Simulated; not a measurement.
The structure below was handed to an optimiser as a first guess. Cl2H4OSi2 (intended: SMILES Cl[SiH2]O[SiH2]Cl), positions of Si2 and O3 exchanged.

```xyz
9

Cl     3.2590    -0.4596     0.3479
Si     0.3086    -0.8956    -0.5517
O      1.2825     0.2286     0.3148
Si    -1.3008    -0.2846    -0.5033
Cl    -2.1746    -0.6979     1.3570
H      0.8054     0.3575     1.7012
H      1.2514     1.5429    -0.3470
H     -1.3407     1.1633    -0.7721
H     -2.0907    -0.9547    -1.5467
```
Charge 0, spin multiplicity 1.

Problem. What does the optimisation end at, by PBE0/def2-TZVP, restricted?

Solution. After 38 energy evaluations the energy has fallen by 1323.9 kJ/mol and it rearranges. Against the start: Newly counted as bonds: Cl1–Si2 (3.12 → 2.16 Å), O3–H6 (1.47 → 0.97 Å), O3–H7 (1.47 → 0.97 Å). The end point (C1): minimum.

Final geometry:
```xyz
9

Cl     1.8741    -0.6625    -1.3299
Si     0.8256    -1.1792     0.4838
O      1.0609     0.7304     1.2047
Si    -1.2101    -0.4209    -0.5263
Cl    -2.8537    -0.4856     0.7419
H      1.9299     0.8321     1.6118
H      0.9959     1.3796     0.4883
H     -1.0622     1.0127    -0.9360
H     -1.5604    -1.2068    -1.7383
```

Another start of this set ends 328.4 kJ/mol lower at this level (the intended structure, SMILES Cl[SiH2]O[SiH2]Cl; C2). Bonds are judged by distance (1.2 times the sum of covalent radii, 1.32 for bridging hydrogen, 1.5 where pieces are held stiffly; atoms across a flat four-ring of two O, N, S or halogen bridges, and doubly bridged s-block atoms, are not joined).
